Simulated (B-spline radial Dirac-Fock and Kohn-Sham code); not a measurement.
## Rn⁸⁺: M5-N45N45 lines in intermediate coupling

System: Rn⁸⁺, configuration [Xe] 4f14 5d10.

The run's input, task.json:

```json
{"items": [{
  "Z": 86,
  "q": 8,
  "cfg": [[1, 0, 2], [2, 0, 2], [2, 1, 6], [3, 0, 2], [3, 1, 6], [3, 2, 10], [4, 0, 2], [4, 1, 6], [4, 2, 10], [4, 3, 14], [5, 0, 2], [5, 1, 6], [5, 2, 10]],
  "A": 222,
  "rrms": 5.6915,
  "do": ["binding", "quiet", "double"]
}]}
```

Launch: `python xray_run.py task.json out`

Method: relaxed Dirac-Fock hole states (ΔSCF) with Breit and QED corrections and a finite nucleus. Computed with a radial finite-basis atomic code. The two-hole levels come from diagonalising the Coulomb interaction among the jj configurations; intensities are independent-particle Coulomb rates. Kinetic energies are from the vacuum level. The model has no electron correlation.

```
kinetic energy (eV)  J  leading jj holes (weight)  leading LS term (weight)  intensity (%)
             1593.1  0                N4N4 (0.98)                ¹S0 (0.52)            0.3
             1604.0  2                N4N4 (0.99)                ³F2 (0.59)            0.6
             1628.8  4                N4N5 (0.99)                ¹G4 (0.87)           21.6
             1629.6  1                N4N5 (1.00)                ³P1 (1.00)            6.3
             1631.5  2                N4N5 (0.99)                ³P2 (0.51)            9.8
             1635.7  3                N4N5 (1.00)                ³F3 (1.00)           10.3
             1651.6  0                N5N5 (0.98)                ³P0 (0.52)            5.4
             1660.2  2                N5N5 (1.00)                ¹D2 (0.49)           19.0
             1664.0  4                N5N5 (0.99)                ³F4 (0.87)           26.6
```

The strongest line, by its leading LS label ³F4, lies at 1664.0 eV. The mean weight of the leading component is 0.99 in jj and 0.71 in LS coupling, so jj labels describe these levels better.
